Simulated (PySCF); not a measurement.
Work out the structure from these simulated measurements.

Formula: C3H5F3O.

* UV, first state: lowest singlet excitation: 7.29 eV (170 nm, f = 0.015) [TDDFT B3LYP/def2-SVPD]
* Rotational structure: rotational constants A, B, C: 4.559, 1.878, 1.788 GHz [GFN2-xTB]
* XPS: C1s 292.6, C1s 293.3, C1s 298.3, O1s 539.2, F1s 694.0 (×3) eV [ΔSCF SCAN, pcX-2 on the ionised atom, pcseg-1 elsewhere, spin-free X2C]
* Dipole: 2.05 D [B3LYP/def2-SVPD]
* Polarisability: 46.0 au [B3LYP/def2-SVPD]
* UV, strongest line: among the 8 lowest singlet transitions: S4 at 8.53 eV (145 nm, f = 0.035) [TDDFT B3LYP/def2-SVPD]
* Triplet: lowest triplet excitation (Tamm–Dancoff): 7.10 eV [TDA B3LYP/def2-SVPD]

Electronic properties: PySCF, gas phase, density fitting. Levels stand in brackets. Isolated species at its GFN2-xTB geometry (one conformer only).

Question: Give a SMILES that accounts for the data.

Answer: Numbering: `[CH3:1][O:2][CH2:3][C:4]([F:5])([F:6])[F:7]`. Its formula, C3H5F3O, gives 0 degrees of unsaturation, so no ring and no π bond. The core levels belong to: C1s 292.6 eV, methoxy carbon [C1]; C1s 293.3 eV, sp3 carbon bound to oxygen [C3]; C1s 298.3 eV, CF3 carbon [C4]; O1s 539.2 eV, ether oxygen [O2]; F1s 694.0 eV, fluorine of a CF3 group [F5/F6/F7]. One atom of each topological class was ionised and stands for its class. The optimised geometry has point group C1 and is an asymmetric top. Structure: MeOCH2CF3 (`COCC(F)(F)F`). Computed isomers that give other values at the same levels: `C[C@H](O)C(F)(F)F` (rotational constant A: 3.536 GHz; this holds for the one conformer computed); `OCCC(F)(F)F` (rotational constant A: 5.079 GHz; this holds for the one conformer computed); `OC[C@H](F)C(F)F` (rotational constant A: 3.925 GHz; this holds for the one conformer computed). The assignments are read from this structure; whether some other isomer fits the data as well wasn't checked.

Conformer computed: `[CH3:1][O:2][CH2:3][C:4]([F:5])([F:6])[F:7]`: C1–O2–C3–C4 -71°, O2–C3–C4–F5 -162°.

Cost: 5 timed runs behind this (inputs of 12 atoms) took 21 to 32 s of wall time each (median 27 s), on one thread (processor not recorded). Of these: TDDFT B3LYP/def2-SVPD, 21 s.
